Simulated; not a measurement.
# Nudged elastic band run: H10OSi3

The input (input.yaml):

```yaml
crystal:
  periodic: [false, false, false]
  atoms:
    - { symbol: Si, position_ang: [-1.494191, 1.189833, 0.880197] }
    - { symbol: H, position_ang: [-1.042058, 2.367923, 0.070477] }
    - { symbol: O, position_ang: [-0.285177, 0.025015, 0.810694] }
    - { symbol: Si, position_ang: [0.05922, -1.46584, 1.50623] }
    - { symbol: H, position_ang: [-2.780711, 0.650576, 0.313532] }
    - { symbol: H, position_ang: [-1.728607, 1.612259, 2.306948] }
    - { symbol: H, position_ang: [2.220536, -0.533092, -1.27352] }
    - { symbol: Si, position_ang: [1.349678, 0.270022, -2.1957] }
    - { symbol: H, position_ang: [1.451151, -1.848939, 1.102202] }
    - { symbol: H, position_ang: [-0.029577, -1.37368, 3.007052] }
    - { symbol: H, position_ang: [-0.913968, -2.508967, 1.024977] }
    - { symbol: H, position_ang: [0.020925, -0.410763, -2.374051] }
    - { symbol: H, position_ang: [2.025295, 0.374129, -3.536607] }
    - { symbol: H, position_ang: [1.147483, 1.651622, -1.642532] }
basis:
  gaussian: { orbitals: def2-SVP }
hamiltonian:
  xc: pbe
neb:
  order_check: false
  images: 7
  f_tol: 0.05
  max_iterations: 60
  final_atoms:
    - { symbol: Si, position_ang: [-1.18726754, 0.53034146, -0.15832998] }
    - { symbol: H, position_ang: [2.34791869, 0.48949105, 0.50387417] }
    - { symbol: O, position_ang: [-0.08264636, -0.34557575, 0.76386139] }
    - { symbol: Si, position_ang: [-0.01788332, -1.59700939, 1.88215564] }
    - { symbol: H, position_ang: [-2.43505666, -0.29039118, -0.38672067] }
    - { symbol: H, position_ang: [-1.58720583, 1.78057696, 0.58447554] }
    - { symbol: H, position_ang: [3.08447964, 0.70737426, 0.453621] }
    - { symbol: Si, position_ang: [-0.19608468, 1.07093383, -2.22612509] }
    - { symbol: H, position_ang: [1.41297046, -2.03428635, 1.99021194] }
    - { symbol: H, position_ang: [-0.5076463, -1.13373044, 3.22824785] }
    - { symbol: H, position_ang: [-0.87078817, -2.75098055, 1.42457396] }
    - { symbol: H, position_ang: [-1.16845529, 1.87094254, -3.05264347] }
    - { symbol: H, position_ang: [0.15616456, -0.18248427, -2.98140017] }
    - { symbol: H, position_ang: [1.05149979, 1.88489584, -2.02590311] }
  initial_path:
    images:
      - { positions_ang: [[-1.494191, 1.189833, 0.880197], [-1.042058, 2.367923, 0.070477], [-0.285177, 0.025015, 0.810694], [0.05922, -1.46584, 1.50623], [-2.780711, 0.650576, 0.313532], [-1.728607, 1.612259, 2.306948], [2.220536, -0.533092, -1.27352], [1.349678, 0.270022, -2.1957], [1.451151, -1.848939, 1.102202], [-0.029577, -1.37368, 3.007052], [-0.913968, -2.508967, 1.024977], [0.020925, -0.410763, -2.374051], [2.025295, 0.374129, -3.536607], [1.147483, 1.651622, -1.642532]] }
      - { positions_ang: [[-1.35215514, 1.0703779, 0.69175942], [-0.55445739, 2.06130237, 0.07759578], [-0.28442724, -0.1338628, 0.82029902], [0.03164043, -1.55035292, 1.60617467], [-2.67848391, 0.59886341, 0.25285359], [-1.49576561, 1.66505569, 2.00387592], [2.03323012, -0.09986666, -1.12755429], [1.09243058, 0.41147341, -2.18132676], [1.4387235, -1.86076286, 1.33975044], [-0.19573675, -1.39589094, 3.04903915], [-0.84405504, -2.6331061, 1.09706372], [-0.10379374, -0.16869937, -2.62003084], [1.86514542, 0.23929527, -3.20025473], [1.04770377, 1.7962716, -1.8093461]] }
      - { positions_ang: [[-1.21011929, 0.95092281, 0.50332184], [-0.06685678, 1.75468173, 0.08471457], [-0.28367747, -0.2927406, 0.82990404], [0.00406085, -1.63486584, 1.70611934], [-2.57625682, 0.54715082, 0.19217518], [-1.26292421, 1.71785238, 1.70080384], [1.84592423, 0.33335867, -0.98158857], [0.83518316, 0.55292483, -2.16695352], [1.426296, -1.87258672, 1.57729888], [-0.3618965, -1.41810188, 3.0910263], [-0.77414208, -2.75724519, 1.16915044], [-0.22851248, 0.07336425, -2.86601069], [1.70499585, 0.10446155, -2.86390245], [0.94792454, 1.9409212, -1.97616019]] }
      - { positions_ang: [[-1.06808343, 0.83146771, 0.31488426], [0.42074384, 1.4480611, 0.09183335], [-0.28292771, -0.4516184, 0.83950907], [-0.02351872, -1.71937876, 1.80606401], [-2.47402972, 0.49543822, 0.13149677], [-1.03008282, 1.77064907, 1.39773176], [1.65861835, 0.76658401, -0.83562286], [0.57793573, 0.69437624, -2.15258028], [1.4138685, -1.88441058, 1.81484731], [-0.52805625, -1.44031281, 3.13301345], [-0.70422913, -2.88138429, 1.24123716], [-0.35323122, 0.31542788, -3.11199053], [1.54484627, -0.03037218, -2.52755018], [0.84814531, 2.0855708, -2.14297429]] }
      - { positions_ang: [[-0.92604758, 0.71201262, 0.12644669], [0.90834445, 1.14144047, 0.09895214], [-0.28217795, -0.61049621, 0.84911409], [-0.0510983, -1.80389168, 1.90600867], [-2.37180263, 0.44372563, 0.07081836], [-0.79724142, 1.82344576, 1.09465968], [1.47131246, 1.19980934, -0.68965714], [0.32068831, 0.83582765, -2.13820704], [1.401441, -1.89623445, 2.05239575], [-0.694216, -1.46252375, 3.1750006], [-0.63431617, -3.00552338, 1.31332388], [-0.47794995, 0.5574915, -3.35797038], [1.38469669, -0.16520591, -2.1911979], [0.74836608, 2.2302204, -2.30978838]] }
      - { positions_ang: [[-0.99135257, 0.66659483, 0.05525252], [1.26823801, 0.97845311, 0.20018264], [-0.23229505, -0.54426609, 0.82780091], [-0.04279455, -1.75217111, 1.90004542], [-2.38761614, 0.26019643, -0.0435664], [-0.99473252, 1.81272856, 0.96711364], [1.87460426, 1.07670057, -0.40383761], [0.19149507, 0.8946042, -2.16018655], [1.40432337, -1.93074742, 2.0368498], [-0.64757357, -1.38032543, 3.18831241], [-0.69343417, -2.94188768, 1.3411364], [-0.65057629, 0.88585426, -3.28163865], [1.07756366, -0.1695255, -2.38874847], [0.82414951, 2.14388926, -2.23881706]] }
      - { positions_ang: [[-1.05665756, 0.62117704, -0.01594165], [1.62813157, 0.81546576, 0.30141315], [-0.18241215, -0.47803598, 0.80648774], [-0.03449081, -1.70045054, 1.89408216], [-2.40342964, 0.07666723, -0.15795116], [-1.19222362, 1.80201136, 0.83956761], [2.27789605, 0.9535918, -0.11801807], [0.06230182, 0.95338074, -2.18216607], [1.40720573, -1.9652604, 2.02130385], [-0.60093115, -1.2981271, 3.20162422], [-0.75255217, -2.87825197, 1.36894892], [-0.82320262, 1.21421702, -3.20530693], [0.77043062, -0.17384509, -2.58629903], [0.89993294, 2.05755812, -2.16784574]] }
      - { positions_ang: [[-1.12196255, 0.57575925, -0.08713582], [1.98802513, 0.65247841, 0.40264366], [-0.13252926, -0.41180587, 0.78517457], [-0.02618706, -1.64872997, 1.8881189], [-2.41924315, -0.10686197, -0.27233592], [-1.38971473, 1.79129416, 0.71202158], [2.68118785, 0.83048303, 0.16780146], [-0.06689143, 1.01215728, -2.20414558], [1.41008809, -1.99977337, 2.00575789], [-0.55428873, -1.21592877, 3.21493603], [-0.81167017, -2.81461626, 1.39676144], [-0.99582895, 1.54257978, -3.1289752], [0.46329759, -0.17816468, -2.7838496], [0.97571636, 1.97122698, -2.09687443]] }
      - { positions_ang: [[-1.18726754, 0.53034146, -0.15832998], [2.34791869, 0.48949105, 0.50387417], [-0.08264636, -0.34557575, 0.76386139], [-0.01788332, -1.59700939, 1.88215564], [-2.43505666, -0.29039118, -0.38672067], [-1.58720583, 1.78057696, 0.58447554], [3.08447964, 0.70737426, 0.453621], [-0.19608468, 1.07093383, -2.22612509], [1.41297046, -2.03428635, 1.99021194], [-0.5076463, -1.13373044, 3.22824785], [-0.87078817, -2.75098055, 1.42457396], [-1.16845529, 1.87094254, -3.05264347], [0.15616456, -0.18248427, -2.98140017], [1.05149979, 1.88489584, -2.02590311]] }
```

Command:

```bash
$ dft run input.yaml --threads 2 --pin off --max-ram 3072MiB --backend cpu --events-out ev --progress --plain --runs-dir out
```

Output, in part (warnings, iteration lines, the closing report on the highest movable image, with atoms numbered from 0):

```
NEB end point (image 0): max|allowed force component| = 2.258e-2 eV/Å (the criterion of neb.relax_end_points is 1.000e-2)
NEB end point (image 8): max|allowed force component| = 2.097e-2 eV/Å (the criterion of neb.relax_end_points is 1.000e-2)
NEB iter   1: max|band force component| = 7.219e0 eV/Å  barrier→ = 6.3192 eV  barrier← = 6.0873 eV  Δτ_max = 0.2000 Å  (242 SCF iters)
NEB iter   2: max|band force component| = 3.189e0 eV/Å  barrier→ = 3.2848 eV  barrier← = 3.0528 eV  Δτ_max = 0.2000 Å  (195 SCF iters)
NEB iter   3: max|band force component| = 1.640e0 eV/Å  barrier→ = 2.3453 eV  barrier← = 2.1133 eV  Δτ_max = 0.2000 Å  (187 SCF iters)
NEB iter   4: max|band force component| = 1.027e0 eV/Å  barrier→ = 2.6739 eV  barrier← = 2.4419 eV  Δτ_max = 0.2000 Å  (189 SCF iters)
NEB iter   5: max|band force component| = 1.061e0 eV/Å  barrier→ = 2.6252 eV  barrier← = 2.3932 eV  Δτ_max = 0.1003 Å  (191 SCF iters)
NEB iter   6: max|band force component| = 1.684e0 eV/Å  barrier→ = 2.4357 eV  barrier← = 2.2037 eV  CI = image 4  Δτ_max = 0.1872 Å  (189 SCF iters)
NEB iter   7: max|band force component| = 1.779e0 eV/Å  barrier→ = 2.2685 eV  barrier← = 2.0365 eV  CI = image 4  Δτ_max = 0.2000 Å  (188 SCF iters)
NEB iter   8: max|band force component| = 1.534e0 eV/Å  barrier→ = 1.9503 eV  barrier← = 1.7183 eV  CI = image 4  Δτ_max = 0.2000 Å  (189 SCF iters)
NEB iter   9: max|band force component| = 1.557e0 eV/Å  barrier→ = 1.9639 eV  barrier← = 1.7319 eV  CI = image 4  Δτ_max = 0.2000 Å  (188 SCF iters)
NEB iter  10: max|band force component| = 2.397e0 eV/Å  barrier→ = 2.4389 eV  barrier← = 2.2069 eV  CI = image 4  Δτ_max = 0.2000 Å  (188 SCF iters)
NEB iter  11: max|band force component| = 2.848e0 eV/Å  barrier→ = 3.1738 eV  barrier← = 2.9419 eV  CI = image 4  Δτ_max = 0.2000 Å  (194 SCF iters)
NEB iter  12: max|band force component| = 1.614e0 eV/Å  barrier→ = 3.3203 eV  barrier← = 3.0883 eV  CI = image 4  Δτ_max = 0.1998 Å  (188 SCF iters)
NEB iter  13: max|band force component| = 1.544e0 eV/Å  barrier→ = 3.2677 eV  barrier← = 3.0357 eV  CI = image 4  Δτ_max = 0.1993 Å  (187 SCF iters)
NEB iter  14: max|band force component| = 1.714e0 eV/Å  barrier→ = 3.2477 eV  barrier← = 3.0158 eV  CI = image 4  Δτ_max = 0.1672 Å  (189 SCF iters)
NEB iter  15: max|band force component| = 5.476e-1 eV/Å  barrier→ = 3.1296 eV  barrier← = 2.8977 eV  CI = image 4  Δτ_max = 0.0832 Å  (190 SCF iters)
NEB iter  16: max|band force component| = 1.721e-1 eV/Å  barrier→ = 3.1138 eV  barrier← = 2.8818 eV  CI = image 4  Δτ_max = 0.0855 Å  (186 SCF iters)
NEB iter  17: max|band force component| = 1.467e-1 eV/Å  barrier→ = 3.1024 eV  barrier← = 2.8704 eV  CI = image 4  Δτ_max = 0.1955 Å  (189 SCF iters)
NEB iter  18: max|band force component| = 1.785e-1 eV/Å  barrier→ = 3.0968 eV  barrier← = 2.8648 eV  CI = image 4  Δτ_max = 0.0999 Å  (192 SCF iters)
NEB iter  19: max|band force component| = 1.707e-1 eV/Å  barrier→ = 3.0783 eV  barrier← = 2.8463 eV  CI = image 4  Δτ_max = 0.1006 Å  (190 SCF iters)
NEB iter  20: max|band force component| = 1.467e-1 eV/Å  barrier→ = 3.0679 eV  barrier← = 2.8360 eV  CI = image 4  Δτ_max = 0.1007 Å  (188 SCF iters)
NEB iter  21: max|band force component| = 1.683e-1 eV/Å  barrier→ = 3.0590 eV  barrier← = 2.8270 eV  CI = image 4  Δτ_max = 0.0502 Å  (190 SCF iters)
NEB iter  22: max|band force component| = 1.329e-1 eV/Å  barrier→ = 3.0544 eV  barrier← = 2.8224 eV  CI = image 4  Δτ_max = 0.0998 Å  (192 SCF iters)
NEB iter  23: max|band force component| = 9.203e-2 eV/Å  barrier→ = 3.0471 eV  barrier← = 2.8152 eV  CI = image 4  Δτ_max = 0.1838 Å  (190 SCF iters)
NEB iter  24: max|band force component| = 6.721e-2 eV/Å  barrier→ = 3.0385 eV  barrier← = 2.8066 eV  CI = image 4  Δτ_max = 0.0705 Å  (189 SCF iters)
NEB iter  25: max|band force component| = 6.680e-2 eV/Å  barrier→ = 3.0373 eV  barrier← = 2.8054 eV  CI = image 4  Δτ_max = 0.0354 Å  (189 SCF iters)
NEB iter  26: max|band force component| = 5.011e-2 eV/Å  barrier→ = 3.0366 eV  barrier← = 2.8046 eV  CI = image 4  Δτ_max = 0.0177 Å  (194 SCF iters)
NEB iter  27: max|band force component| = 4.282e-2 eV/Å  barrier→ = 3.0360 eV  barrier← = 2.8041 eV  CI = image 4  Δτ_max = 0.0167 Å  (175 SCF iters)
NEB iter  28: max|band force component| = 4.282e-2 eV/Å  barrier→ = 3.0356 eV  barrier← = 2.8036 eV  CI = image 4  Δτ_max = 0.0000 Å  (214 SCF iters)
Total energy: -25816.39556958 eV, -948.7350382008 hartree
Atom 0 at    -0.769713     0.811945     0.328864 Å, force     0.003622     0.022665     0.023296 eV/Å
Atom 1 at     0.775131     1.613301    -0.479540 Å, force    -0.004932     0.001489     0.012587 eV/Å
Atom 2 at    -0.585477    -0.785344     0.773112 Å, force    -0.022965    -0.024625    -0.019963 eV/Å
Atom 3 at    -0.247182    -2.021018     1.844073 Å, force     0.013489    -0.000659     0.014424 eV/Å
Atom 4 at    -2.111750     0.999394    -0.328526 Å, force    -0.002517    -0.002026    -0.001311 eV/Å
Atom 5 at    -0.676854     1.699903     1.554842 Å, force     0.000142    -0.001944    -0.006469 eV/Å
Atom 6 at     1.614928     2.118281    -1.117248 Å, force    -0.000379    -0.003571    -0.005556 eV/Å
Atom 7 at     0.671955     0.874843    -1.919461 Å, force     0.023662    -0.003891    -0.025227 eV/Å
Atom 8 at     1.201962    -2.407927     1.732380 Å, force    -0.000090    -0.000722    -0.000539 eV/Å
Atom 9 at    -0.532979    -1.585513     3.257065 Å, force     0.001815     0.001427    -0.000559 eV/Å
Atom 10 at    -1.105898    -3.203247     1.499104 Å, force    -0.000722    -0.000247     0.001128 eV/Å
Atom 11 at    -0.266398    -0.348023    -2.070567 Å, force    -0.000448     0.009328     0.002316 eV/Å
Atom 12 at     2.001433     0.277891    -2.331834 Å, force    -0.007643     0.001715     0.009813 eV/Å
Atom 13 at     0.030840     1.955612    -2.742364 Å, force    -0.003035     0.001060    -0.003940 eV/Å
Dipole moment:    -0.017696     0.010102     0.156414 e Å
```

It converged. The band force fell under the threshold earlier too, but the program's further tests of the path sent the band on. Neighbouring images differ by up to 2.7 eV, so the band resolves the path poorly. A vibrational analysis at the climbing image gives 2 clearly imaginary modes (1546i, 46i cm⁻¹): a point of higher order, so a lower path passes nearby. The orbitals stay closed-shell, which can raise the energy where a bond breaks towards radicals; this wasn't checked here.

Final band (atoms are numbered from 1 in the order of the input):

```json
{"image": "0", "path coordinate (Å)": "0.00", "energy (kcal/mol)": "0.0", "Si1–H2 (Å)": "1.50", "H7–Si8 (Å)": "1.50", "Si1–Si8 (Å)": "4.29"}
{"image": "1", "path coordinate (Å)": "1.55", "energy (kcal/mol)": "0.6", "Si1–H2 (Å)": "1.50", "H7–Si8 (Å)": "1.50", "Si1–Si8 (Å)": "4.31"}
{"image": "2", "path coordinate (Å)": "3.09", "energy (kcal/mol)": "0.9", "Si1–H2 (Å)": "1.50", "H7–Si8 (Å)": "1.50", "Si1–Si8 (Å)": "4.14"}
{"image": "3", "path coordinate (Å)": "4.64", "energy (kcal/mol)": "7.4", "Si1–H2 (Å)": "1.50", "H7–Si8 (Å)": "1.50", "Si1–Si8 (Å)": "3.48"}
{"image": "4", "path coordinate (Å)": "6.19", "energy (kcal/mol)": "70.0", "Si1–H2 (Å)": "1.92", "H7–Si8 (Å)": "1.75", "Si1–Si8 (Å)": "2.67"}
{"image": "5", "path coordinate (Å)": "8.29", "energy (kcal/mol)": "7.0", "Si1–H2 (Å)": "3.15", "H7–Si8 (Å)": "3.09", "Si1–Si8 (Å)": "2.36"}
{"image": "6", "path coordinate (Å)": "10.38", "energy (kcal/mol)": "6.6", "Si1–H2 (Å)": "3.41", "H7–Si8 (Å)": "3.59", "Si1–Si8 (Å)": "2.36"}
{"image": "7", "path coordinate (Å)": "12.48", "energy (kcal/mol)": "6.2", "Si1–H2 (Å)": "3.27", "H7–Si8 (Å)": "3.61", "Si1–Si8 (Å)": "2.37"}
{"image": "8", "path coordinate (Å)": "14.58", "energy (kcal/mol)": "5.3", "Si1–H2 (Å)": "3.60", "H7–Si8 (Å)": "4.25", "Si1–Si8 (Å)": "2.36"}
```

The run took 6.2 min on 2 threads of Arm Neoverse V2, with other jobs on the host, peak memory 0.15 GiB.
